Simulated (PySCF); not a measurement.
**Ionisation energy of Bk⁷⁴⁺ by level of theory**

Bk⁷⁴⁺ [Ar] 3d5 [3d3/2^4 3d5/2^1, M_J = 5/2] → Bk⁷⁵⁺ [Ar] 3d4 [3d3/2^4, M_J = 0], as a difference of total energies. All numbers are calculated (PySCF 2.14, the two-component X2C-1e Hamiltonian, in an uncontracted even-tempered set (15 s from 28 bohr⁻², ratio 2.8; 13 p from 37 bohr⁻², ratio 2.8; 8 d from 37 bohr⁻², ratio 2.8; 3 f from 120 bohr⁻², ratio 3)). Correlated levels: [Ne] frozen; the 72 highest virtual spinors dropped. "Screened" scales the spin-orbit matrix elements by Boettger's factors to mimic the two-electron term; Breit and QED terms are absent.

```
                    method  ionisation energy (eV)
           GHF (spin-free)                  9567.4
          GMP2 (spin-free)                  9567.4
 GHF (screened spin-orbit)                  9425.8
GMP2 (screened spin-orbit)                  9425.6
```

Breit and QED terms and the two-electron picture change are absent.

The spin-free rows relax to the high-spin LS determinant and lack the spin-orbit shift.

The labels give the starting determinants; with spin-orbit coupling the two ends relaxed to ⟨J²⟩ = 8.75, ⟨L²⟩ = 7.39, ⟨S²⟩ = 2.67 and ⟨J²⟩ = 0.00, ⟨L²⟩ = 2.61, ⟨S²⟩ = 2.61.

For comparison: 9420 ± 90 eV (theoretical estimate listed by NIST; NIST Atomic Spectra Database, ionization energies).
